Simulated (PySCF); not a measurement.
PySCF input file for AlGeH5O3, SMILES [GeH3][O][Al]([OH])[OH], PBE/def2-TZVP. Geometry: ωB97X-D3(BJ)/def2-SVP. The structure was generated by enumeration; whether it is a known compound was not checked. Other conformers were not sampled.

```python
import numpy as np
from pyscf import gto, scf, dft, lo
from pyscf.data import radii
from pyscf.prop.polarizability import rks as pol

mol = gto.M(
    atom='''
    Ge    1.72119338   -0.10104351    0.26266420
    O     0.01358234   -0.50837206    0.13598083
    Al   -1.53634286    0.07297095   -0.23025906
    O    -1.83460888    1.67057147   -0.71496700
    O    -2.88783177   -0.94517801   -0.12326928
    H     1.90970654    1.38468061   -0.10962723
    H     2.17309750   -0.34199109    1.71127447
    H     2.50799245   -0.99168714   -0.71117103
    H    -1.18263593    2.36397409   -0.82248917
    H    -2.84302500   -1.86637779    0.13816993
    ''',
    basis='def2-TZVP',
    charge=0,
    spin=0,
    max_memory=1600,
    verbose=4,
)
mf = dft.RKS(mol, xc='pbe').density_fit(auxbasis='def2-universal-jkfit')
mf.grids.level = 3
mf.conv_tol = 1e-10
mf.max_cycle = 100
mf.kernel()
mf.analyze()

dm = mf.make_rdm1()
dma, dmb = (dm[0], dm[1]) if dm.ndim == 3 else (dm / 2, dm / 2)
S, Zs, sl = mol.intor('int1e_ovlp'), mol.atom_charges(), mol.aoslice_by_atom()[:, 2:]
def atom_sum(d, blocks=sl):
    return np.array([d[p0:p1].sum() for p0, p1 in blocks])
pop = {'Mulliken': (atom_sum(np.diag(dma @ S)), atom_sum(np.diag(dmb @ S)))}
for name, c in (('lowdin', lo.orth_ao(mol, 'lowdin', pre_orth_ao=None)), ('meta_lowdin', lo.orth_ao(mol, 'meta_lowdin'))):
    c = S @ c
    pop[name] = (atom_sum(np.diag(c.T @ dma @ c)), atom_sum(np.diag(c.T @ dmb @ c)))
orbo = mf.mo_coeff[:, mf.mo_occ > 0]
c = S @ lo.vec_lowdin(lo.iao.iao(mol, orbo), S)
ref = lo.iao.reference_mol(mol).aoslice_by_atom()[:, 2:]
pop['IAO'] = (atom_sum(np.diag(c.T @ dma @ c), ref), atom_sum(np.diag(c.T @ dmb @ c), ref))
for name, (a, b) in pop.items():
    print(name, 'charges', (Zs - a - b).round(4), 'spin', (a - b).round(4))
PS, RS = (dma + dmb) @ S, (dma - dmb) @ S
mayer = np.array([[(PS[a:b, c:d] * PS[c:d, a:b].T + RS[a:b, c:d] * RS[c:d, a:b].T).sum() for c, d in sl] for a, b in sl])
c = S @ lo.orth_ao(mol, 'lowdin', pre_orth_ao=None)
wa, wb = c.T @ dma @ c, c.T @ dmb @ c
wiberg = np.array([[2 * (wa[a:b, e:f]**2 + wb[a:b, e:f]**2).sum() for e, f in sl] for a, b in sl])
for i in range(mol.natm):
    for j in range(i):
        if max(mayer[i, j], wiberg[i, j]) > 0.1:
            print(f'bond order {mol.atom_symbol(j)}{j + 1}-{mol.atom_symbol(i)}{i + 1}: Mayer {mayer[i, j]:.3f}, Wiberg (Lowdin) {wiberg[i, j]:.3f}')
# multipoles about the centre of nuclear charge
Zn = np.array([gto.charge(mol.atom_pure_symbol(i)) for i in range(mol.natm)])
O = Zn @ mol.atom_coords() / Zn.sum()
R = mol.atom_coords() - O
with mol.with_common_orig(O):
    r, rr = mol.intor('int1e_r'), mol.intor('int1e_rr').reshape(3, 3, mol.nao, mol.nao)
dip = (Zs @ R - np.einsum('xij,ij->x', r, dma + dmb)) * 2.541746473
q2 = np.einsum('a,ax,ay->xy', Zs, R, R) - np.einsum('xyij,ij->xy', rr, dma + dmb)
quad = (1.5 * q2 - 0.5 * np.trace(q2) * np.eye(3)) * 1.3450342
print('dipole / D', dip.round(4), 'traceless quadrupole (Buckingham) / D A', quad.round(4))
# charges fitted to the electrostatic potential on shells of 1.4 to 2.0 van der Waals radii
rv = radii.VDW[Zn]
leb = dft.LebedevGrid.MakeAngularGrid(50)[:, :3]
pts = np.vstack([p for s in (1.4, 1.6, 1.8, 2.0) for i in range(mol.natm) for p in [mol.atom_coord(i) + s * rv[i] * leb]
                 for p in [p[(np.linalg.norm(p[:, None] - mol.atom_coords(), axis=2) >= s * rv - 1e-6).all(1)]]])
A = 1 / np.linalg.norm(pts[:, None] - mol.atom_coords(), axis=2)
V = A @ Zs - np.hstack([np.einsum('gij,ij->g', mol.intor('int1e_grids', grids=p), dma + dmb) for p in np.array_split(pts, 40)])
n = mol.natm
esp = np.linalg.solve(np.block([[A.T @ A, np.ones((n, 1))], [np.ones((1, n)), np.zeros((1, 1))]]), np.r_[A.T @ V, mol.charge])[:n]
print('ESP charges', esp.round(4))
p = pol.Polarizability(mf)
p.max_cycle_cphf = 60
try:
    alpha = p.polarizability()
except RuntimeError as err:
    print('polarisability failed:', err)
```

Program output:

```
[...]
MO #141 energy= 2.52871614726773   occ= 0
MO #142 energy= 2.54693030263947   occ= 0
MO #143 energy= 2.55288822184073   occ= 0
MO #144 energy= 2.59066629203393   occ= 0
MO #145 energy= 2.60713270227897   occ= 0
MO #146 energy= 2.62974868123725   occ= 0
MO #147 energy= 2.71273913698175   occ= 0
MO #148 energy= 2.71712220307946   occ= 0
MO #149 energy= 2.75622225939955   occ= 0
MO #150 energy= 2.77339320307341   occ= 0
MO #151 energy= 2.78114204886646   occ= 0
MO #152 energy= 2.83105643812452   occ= 0
MO #153 energy= 2.84599864002985   occ= 0
MO #154 energy= 2.90988313195179   occ= 0
MO #155 energy= 3.12140737861634   occ= 0
MO #156 energy= 3.16257750823377   occ= 0
MO #157 energy= 3.30298088124801   occ= 0
MO #158 energy= 3.35908749631749   occ= 0
MO #159 energy= 3.41051588358849   occ= 0
MO #160 energy= 3.7005626267556    occ= 0
MO #161 energy= 3.77238364819175   occ= 0
MO #162 energy= 4.21550486748898   occ= 0
MO #163 energy= 4.21580122473096   occ= 0
MO #164 energy= 4.59774232442741   occ= 0
MO #165 energy= 4.99807173738486   occ= 0
MO #166 energy= 5.00954169662249   occ= 0
MO #167 energy= 5.0146902424495    occ= 0
MO #168 energy= 5.02961365324574   occ= 0
MO #169 energy= 5.03031599020819   occ= 0
MO #170 energy= 5.03875692067936   occ= 0
MO #171 energy= 5.04871314160046   occ= 0
MO #172 energy= 5.05593613503083   occ= 0
MO #173 energy= 5.06239195896962   occ= 0
MO #174 energy= 5.0729623956383    occ= 0
MO #175 energy= 5.08181303030687   occ= 0
MO #176 energy= 5.0973835810463    occ= 0
MO #177 energy= 5.19370716904341   occ= 0
MO #178 energy= 5.21159249112864   occ= 0
MO #179 energy= 5.27567107377535   occ= 0
MO #180 energy= 5.2963099623046    occ= 0
MO #181 energy= 5.33288869152981   occ= 0
MO #182 energy= 5.34105278983006   occ= 0
MO #183 energy= 5.37764187981307   occ= 0
MO #184 energy= 5.80071734884868   occ= 0
MO #185 energy= 6.10385088219218   occ= 0
MO #186 energy= 6.17202925770669   occ= 0
MO #187 energy= 6.1772138314494    occ= 0
MO #188 energy= 6.23854692456259   occ= 0
MO #189 energy= 6.26212523308045   occ= 0
MO #190 energy= 6.29678246551773   occ= 0
MO #191 energy= 6.38494078646527   occ= 0
MO #192 energy= 6.38813440462636   occ= 0
MO #193 energy= 6.4376533427327    occ= 0
MO #194 energy= 6.48684281021103   occ= 0
MO #195 energy= 6.5305674118584    occ= 0
MO #196 energy= 6.57036602049349   occ= 0
MO #197 energy= 6.63514610186933   occ= 0
MO #198 energy= 6.68368949676861   occ= 0
MO #199 energy= 6.91930470295555   occ= 0
MO #200 energy= 6.94627675375368   occ= 0
MO #201 energy= 7.04322978646967   occ= 0
MO #202 energy= 7.96960472757991   occ= 0
MO #203 energy= 9.03430052892668   occ= 0
MO #204 energy= 9.61002566675588   occ= 0
MO #205 energy= 9.62064126488793   occ= 0
MO #206 energy= 43.030079809984    occ= 0
MO #207 energy= 43.0662591704595   occ= 0
MO #208 energy= 43.2869382420325   occ= 0
 ** Mulliken pop on meta-lowdin orthogonal AOs  **
 ** Mulliken pop  **
pop of  0 Ge 1s           1.99998
pop of  0 Ge 2s           1.99965
pop of  0 Ge 3s           1.99890
pop of  0 Ge 4s           1.12972
pop of  0 Ge 5s           0.00433
pop of  0 Ge 6s           0.00113
pop of  0 Ge 2px          1.99995
pop of  0 Ge 2py          1.99995
pop of  0 Ge 2pz          1.99995
pop of  0 Ge 3px          1.99977
pop of  0 Ge 3py          1.99981
pop of  0 Ge 3pz          1.99982
pop of  0 Ge 4px          0.51662
pop of  0 Ge 4py          0.84412
pop of  0 Ge 4pz          0.87258
pop of  0 Ge 5px          0.00800
pop of  0 Ge 5py          0.00940
pop of  0 Ge 5pz          0.00937
pop of  0 Ge 6px          0.00022
pop of  0 Ge 6py          0.00016
pop of  0 Ge 6pz          0.00015
pop of  0 Ge 3dxy         1.99904
pop of  0 Ge 3dyz         1.99884
pop of  0 Ge 3dz^2        1.99864
pop of  0 Ge 3dxz         1.99904
pop of  0 Ge 3dx2-y2      1.99862
pop of  0 Ge 4dxy         0.00509
pop of  0 Ge 4dyz         0.00173
pop of  0 Ge 4dz^2        0.00306
pop of  0 Ge 4dxz         0.00620
pop of  0 Ge 4dx2-y2      0.00386
pop of  0 Ge 5dxy         0.00216
pop of  0 Ge 5dyz         0.00064
pop of  0 Ge 5dz^2        0.00071
pop of  0 Ge 5dxz         0.00238
pop of  0 Ge 5dx2-y2      0.00082
pop of  0 Ge 6dxy         0.00038
pop of  0 Ge 6dyz         0.00024
pop of  0 Ge 6dz^2        0.00025
pop of  0 Ge 6dxz         0.00036
pop of  0 Ge 6dx2-y2      0.00029
pop of  0 Ge 4f-3         0.00055
pop of  0 Ge 4f-2         0.00006
pop of  0 Ge 4f-1         0.00025
pop of  0 Ge 4f+0         0.00053
pop of  0 Ge 4f+1         0.00053
pop of  0 Ge 4f+2         0.00032
pop of  0 Ge 4f+3         0.00049
pop of  1 O 1s            1.99993
pop of  1 O 2s            1.64767
pop of  1 O 3s            0.00183
pop of  1 O 4s            0.00059
pop of  1 O 5s            0.00011
pop of  1 O 2px           1.52765
pop of  1 O 2py           1.80419
pop of  1 O 2pz           1.79811
pop of  1 O 3px           0.00093
pop of  1 O 3py           0.00489
pop of  1 O 3pz           0.00551
pop of  1 O 4px           0.00148
pop of  1 O 4py           0.00047
pop of  1 O 4pz           0.00032
pop of  1 O 3dxy          0.00131
pop of  1 O 3dyz          0.00079
pop of  1 O 3dz^2         0.00093
pop of  1 O 3dxz          0.00030
pop of  1 O 3dx2-y2       0.00156
pop of  1 O 4dxy          0.00021
pop of  1 O 4dyz          0.00013
pop of  1 O 4dz^2         0.00016
pop of  1 O 4dxz          0.00007
pop of  1 O 4dx2-y2       0.00021
pop of  1 O 4f-3          0.00026
pop of  1 O 4f-2          0.00002
pop of  1 O 4f-1          0.00002
pop of  1 O 4f+0          0.00011
pop of  1 O 4f+1          0.00020
pop of  1 O 4f+2          0.00016
pop of  1 O 4f+3          0.00026
pop of  2 Al 1s           1.99996
pop of  2 Al 2s           1.99916
pop of  2 Al 3s           0.52956
pop of  2 Al 4s           0.00418
pop of  2 Al 5s           0.00028
pop of  2 Al 2px          1.99975
pop of  2 Al 2py          1.99976
pop of  2 Al 2pz          1.99970
pop of  2 Al 3px          0.39379
pop of  2 Al 3py          0.38505
pop of  2 Al 3pz          0.37525
pop of  2 Al 4px          0.00737
pop of  2 Al 4py          0.00737
pop of  2 Al 4pz          0.00253
pop of  2 Al 5px          0.00019
pop of  2 Al 5py          0.00027
pop of  2 Al 5pz          0.00013
pop of  2 Al 6px          0.00082
pop of  2 Al 6py          0.00064
pop of  2 Al 6pz          0.00018
pop of  2 Al 3dxy         0.01040
pop of  2 Al 3dyz         0.01499
pop of  2 Al 3dz^2        0.00584
pop of  2 Al 3dxz         0.01443
pop of  2 Al 3dx2-y2      0.01103
pop of  2 Al 4dxy         0.00241
pop of  2 Al 4dyz         0.00034
pop of  2 Al 4dz^2        0.00032
pop of  2 Al 4dxz         0.00088
pop of  2 Al 4dx2-y2      0.00255
pop of  2 Al 4f-3         0.00074
pop of  2 Al 4f-2         0.00050
pop of  2 Al 4f-1         0.00081
pop of  2 Al 4f+0         0.00087
pop of  2 Al 4f+1         0.00045
pop of  2 Al 4f+2         0.00048
pop of  2 Al 4f+3         0.00145
pop of  3 O 1s            1.99993
pop of  3 O 2s            1.62395
pop of  3 O 3s            0.00211
pop of  3 O 4s            0.00069
pop of  3 O 5s            0.00008
pop of  3 O 2px           1.70437
pop of  3 O 2py           1.56440
pop of  3 O 2pz           1.83656
pop of  3 O 3px           0.00318
pop of  3 O 3py           0.00446
pop of  3 O 3pz           0.00591
pop of  3 O 4px           0.00030
pop of  3 O 4py           0.00091
pop of  3 O 4pz           0.00022
pop of  3 O 3dxy          0.00307
pop of  3 O 3dyz          0.00075
pop of  3 O 3dz^2         0.00179
pop of  3 O 3dxz          0.00140
pop of  3 O 3dx2-y2       0.00199
pop of  3 O 4dxy          0.00018
pop of  3 O 4dyz          0.00020
pop of  3 O 4dz^2         0.00022
pop of  3 O 4dxz          0.00012
pop of  3 O 4dx2-y2       0.00033
pop of  3 O 4f-3          0.00023
pop of  3 O 4f-2          0.00008
pop of  3 O 4f-1          0.00021
pop of  3 O 4f+0          0.00012
pop of  3 O 4f+1          0.00011
pop of  3 O 4f+2          0.00008
pop of  3 O 4f+3          0.00028
pop of  4 O 1s            1.99993
pop of  4 O 2s            1.62578
pop of  4 O 3s            0.00200
pop of  4 O 4s            0.00071
pop of  4 O 5s            0.00007
pop of  4 O 2px           1.81095
pop of  4 O 2py           1.46775
pop of  4 O 2pz           1.82127
pop of  4 O 3px           0.00457
pop of  4 O 3py           0.00309
pop of  4 O 3pz           0.00556
pop of  4 O 4px           0.00076
pop of  4 O 4py           0.00038
pop of  4 O 4pz           0.00015
pop of  4 O 3dxy          0.00248
pop of  4 O 3dyz          0.00081
pop of  4 O 3dz^2         0.00169
pop of  4 O 3dxz          0.00175
pop of  4 O 3dx2-y2       0.00265
pop of  4 O 4dxy          0.00039
pop of  4 O 4dyz          0.00006
pop of  4 O 4dz^2         0.00022
pop of  4 O 4dxz          0.00026
pop of  4 O 4dx2-y2       0.00017
pop of  4 O 4f-3          0.00036
pop of  4 O 4f-2          0.00006
pop of  4 O 4f-1          0.00018
pop of  4 O 4f+0          0.00017
pop of  4 O 4f+1          0.00006
pop of  4 O 4f+2          0.00014
pop of  4 O 4f+3          0.00010
pop of  5 H 1s            1.06915
pop of  5 H 2s            0.00361
pop of  5 H 3s            0.00084
pop of  5 H 2px           0.00015
pop of  5 H 2py           0.00209
pop of  5 H 2pz           0.00019
pop of  6 H 1s            1.05283
pop of  6 H 2s            0.00373
pop of  6 H 3s            0.00068
pop of  6 H 2px           0.00022
pop of  6 H 2py           0.00014
pop of  6 H 2pz           0.00215
pop of  7 H 1s            1.05281
pop of  7 H 2s            0.00374
pop of  7 H 3s            0.00068
pop of  7 H 2px           0.00057
pop of  7 H 2py           0.00092
pop of  7 H 2pz           0.00102
pop of  8 H 1s            0.63410
pop of  8 H 2s            0.00562
pop of  8 H 3s            0.00617
pop of  8 H 2px           0.00135
pop of  8 H 2py           0.00087
pop of  8 H 2pz           0.00154
pop of  9 H 1s            0.63324
pop of  9 H 2s            0.00556
pop of  9 H 3s            0.00610
pop of  9 H 2px           0.00156
pop of  9 H 2py           0.00065
pop of  9 H 2pz           0.00151
 [note: PySCF takes these on meta-Lowdin orbitals]
 ** Mulliken atomic charges  **
charge of    0Ge =      0.58138
charge of    1O =     -0.80038
charge of    2Al =      1.22556
charge of    3O =     -0.75824
charge of    4O =     -0.75452
charge of    5H =     -0.07604
charge of    6H =     -0.05976
charge of    7H =     -0.05973
charge of    8H =      0.35035
charge of    9H =      0.35138
Dipole moment(X, Y, Z, Debye):  2.15204, -0.25846,  0.35791
Mulliken charges [ 0.2408 -0.3631  0.5633 -0.5056 -0.5028 -0.0257 -0.0107 -0.0107  0.3048
  0.3097] spin [0. 0. 0. 0. 0. 0. 0. 0. 0. 0.]
lowdin charges [ 0.3198 -0.0722 -0.2231 -0.098  -0.0976 -0.0648 -0.0622 -0.0623  0.1788
  0.1816] spin [0. 0. 0. 0. 0. 0. 0. 0. 0. 0.]
meta_lowdin charges [ 0.5814 -0.8004  1.2256 -0.7582 -0.7545 -0.076  -0.0598 -0.0597  0.3503
  0.3514] spin [0. 0. 0. 0. 0. 0. 0. 0. 0. 0.]
IAO charges [ 0.6852 -0.8474  1.3252 -0.8094 -0.8066 -0.1048 -0.0891 -0.0891  0.3676
  0.3683] spin [0. 0. 0. 0. 0. 0. 0. 0. 0. 0.]
bond order Ge1-O2: Mayer 1.056, Wiberg (Lowdin) 1.451
bond order Ge1-Al3: Mayer 0.060, Wiberg (Lowdin) 0.201
bond order O2-Al3: Mayer 1.183, Wiberg (Lowdin) 1.606
bond order Al3-O4: Mayer 1.252, Wiberg (Lowdin) 1.716
bond order Al3-O5: Mayer 1.263, Wiberg (Lowdin) 1.717
bond order Ge1-H6: Mayer 0.910, Wiberg (Lowdin) 0.960
bond order Ge1-H7: Mayer 0.917, Wiberg (Lowdin) 0.971
bond order Ge1-H8: Mayer 0.917, Wiberg (Lowdin) 0.971
bond order Al3-H9: Mayer 0.028, Wiberg (Lowdin) 0.112
bond order O4-H9: Mayer 0.889, Wiberg (Lowdin) 1.025
bond order Al3-H10: Mayer 0.027, Wiberg (Lowdin) 0.115
bond order O5-H10: Mayer 0.888, Wiberg (Lowdin) 1.021
dipole / D [ 2.152  -0.2585  0.3579] traceless quadrupole (Buckingham) / D A [[-10.5196   6.8269  -3.7016]
 [  6.8269   7.7099  -0.3586]
 [ -3.7016  -0.3586   2.8097]]
ESP charges [ 0.3672 -0.6366  1.1457 -0.7493 -0.7322 -0.0857 -0.0401 -0.0406  0.3914
  0.3801]
Isotropic polarizability 63.6955127526
Polarizability anisotropy 15.0243564677
 [note: both in bohr^3; PySCF takes this anisotropy from the diagonal elements only, so it depends on the axes; the rotation-invariant value, with the off-diagonal elements, is larger here]
```

Self-consistency was reached.
